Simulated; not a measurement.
Problem. All-electron atom: Pa XLIV in [Kr] 4d(up 5, down 5) 4f2. Calculated with a radial shooting solver on a logarithmic mesh with Libxc functionals: scalar-relativistic Kohn-Sham, PBEsol, spin-polarised, spherical densities, point nucleus; open shells are filled with parallel spins first (spin-orbit coupling, left out, can overturn this in heavy ions). Some entries of the table are withheld. Estimate them.

| orbital | occ. | eigenvalue (eV) | <1/r> (bohr^-1) |
|---|---|---|---|
| 1s down | 1 | -114878.4 | 120.6 |
| 1s up | 1 | -114878.4 | 120.6 |
| 2s up | 1 | -22903.09 | 28.40 |
| 2s down | 1 | -22902.93 | 28.40 |
| 2p up | 3 | -19397.77 | 23.81 |
| 2p down | 3 | -19397.63 | 23.81 |
| 3s up | 1 | -7132.325 | 10.53 |
| 3s down | 1 | -7128.753 | 10.53 |
| 3p up | 3 | -6153.578 | 9.243 |
| 3p down | 3 | -6149.819 | 9.247 |
| 3d up | 5 | -5302.589 | 8.580 |
| 3d down | 5 | -5299.679 | 8.584 |
| 4s up | 1 | -3009.999 | (1) |
| 4s down | 1 | -3005.209 | (2) |
| 4p up | 3 | (3) | 4.372 |
| 4p down | 3 | (4) | 4.368 |
| 4d up | 5 | -2332.095 | 4.045 |
| 4d down | 5 | -2327.653 | 4.040 |
| 4f up | 2 | -2012.282 | (5) |
| 4f down | 0 | -2006.909 | (6) |

Solution. 
(1) 4s up <1/r> (bohr^-1): 4.875
(2) 4s down <1/r> (bohr^-1): 4.870
(3) 4p up eigenvalue (eV): -2665.344
(4) 4p down eigenvalue (eV): -2660.923
(5) 4f up <1/r> (bohr^-1): 3.783
(6) 4f down <1/r> (bohr^-1): 3.780

Cost: the calculation behind this took 0.21 s (wall time) on one thread (processor not recorded).
